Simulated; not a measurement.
The numbers below are computed, except where a source is named.
Task: The curium ion Cm3+, [Rn] 5f7. Level of theory: non-relativistic Kohn-Sham, PBE, spin-polarised, spherical densities, point nucleus (a radial shooting solver on a logarithmic mesh with Libxc functionals). Every spin shell is full or empty, so the densities are truly spherical. Functionals are evaluated on that one density, not self-consistently. Rank these orbital-free kinetic functionals by their error against the exact value of the orbitals, and give that value: Thomas-Fermi, TF + vW, TF + vW/9, LC94, APBEK, Perdew 92, Thakkar, DePristo-Kress, Ernzerhof.

Result: Exact: 28390.5 hartree. From best to worst, with 100 (|E| - |E exact|)/|E exact| (equal figures are ties): LC94 +0.04, APBEK +0.06, DePristo-Kress -0.19, Ernzerhof -0.45, Perdew 92 -0.63, TF + vW/9 -0.64, Thakkar -0.81, Thomas-Fermi -4.34, TF + vW +28.96.

Time and hardware: the run behind this took 0.46 s on one thread (processor not recorded).
